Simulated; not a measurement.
Program: an electronic-structure code.

Input:

```yaml
crystal:
  periodic: [false, false, false]
  atoms:
    - { symbol: Al, position_ang: [0.0, 0.0, 0.0] }
    - { symbol: H, position_ang: [0.0, 0.0, 1.91] }
    - { symbol: F, position_ang: [1.4635, 0.0, -0.845] }
    - { symbol: F, position_ang: [-1.4635, 0.0, -0.845] }
    - { symbol: Cl, position_ang: [0.1058, -2.3986, 0.7978] }
    - { symbol: H, position_ang: [0.15, 0.1, 0.0] }
basis:
  gaussian: { orbitals: def2-SVP }
hamiltonian:
  xc: pbe0
  dispersion: d4
neb:
  order_check: false
  images: 5
  f_tol: 0.03
  max_iterations: 8
  final_atoms:
    - { symbol: Al, position_ang: [0.0, 0.0, 0.0] }
    - { symbol: H, position_ang: [0.0, 0.0, 1.91] }
    - { symbol: F, position_ang: [1.4635, 0.0, -0.845] }
    - { symbol: F, position_ang: [-1.4635, 0.0, -0.845] }
    - { symbol: Cl, position_ang: [0.1058, -2.3986, 0.7978] }
    - { symbol: H, position_ang: [0.0433, -0.9822, 1.9502] }
  initial_path: idpp
```

Launched with:

```bash
$ dft run input.yaml --threads 1 --pin off --max-ram 2048MiB --backend cpu --events-out ev --progress --plain --runs-dir out
```

Is this a sound run?

The last atom was typed 0.18 Å from the first. The program accepted the input, but its numbers aren't properties of this system. The run was cut off at its time limit.

```
WARN: NEB end point (image 0): max|allowed force component| = 3.464e3 eV/Å (the criterion of neb.relax_end_points is 1.000e-2). That is over neb.f_tol: it is no minimum, so the barrier can be far off. Relax it first
WARN: NEB end point (image 6): max|allowed force component| = 3.482e0 eV/Å (the criterion of neb.relax_end_points is 1.000e-2). That is over neb.f_tol: it is no minimum, so the barrier can be far off. Relax it first
NEB iter   1: max|band force component| = 9.860e1 eV/Å  barrier→ = 0.0000 eV  barrier← = 424.7209 eV  Δτ_max = 0.2000 Å  (192 SCF iters)
NEB iter   2: max|band force component| = 4.768e1 eV/Å  barrier→ = 0.0000 eV  barrier← = 424.7209 eV  Δτ_max = 0.2000 Å  (171 SCF iters)
NEB iter   3: max|band force component| = 5.362e1 eV/Å  barrier→ = 0.0000 eV  barrier← = 424.7209 eV  Δτ_max = 0.0988 Å  (178 SCF iters)
NEB iter   4: max|band force component| = 2.666e1 eV/Å  barrier→ = 0.0000 eV  barrier← = 424.7209 eV  Δτ_max = 0.1923 Å  (155 SCF iters)
NEB iter   5: max|band force component| = 2.356e1 eV/Å  barrier→ = 0.0000 eV  barrier← = 424.7209 eV  Δτ_max = 0.1923 Å  (155 SCF iters)
NEB iter   6: max|band force component| = 1.838e1 eV/Å  barrier→ = 0.0000 eV  barrier← = 424.7209 eV  Δτ_max = 0.1991 Å  (159 SCF iters)
NEB iter   7: max|band force component| = 2.657e1 eV/Å  barrier→ = 0.0000 eV  barrier← = 424.7209 eV  Δτ_max = 0.1016 Å  (152 SCF iters)
Error: SIGTERM received: run cancelled behind 371 evaluations of the mean field
```

The PBE0-D4/def2-SVP path search behind this (6 atoms in its input) was stopped at its time limit after 90 s of wall time on one thread of Arm Neoverse V2, with a peak memory of 0.14 GiB. The host was shared, so the time is rough. The program was a development build.
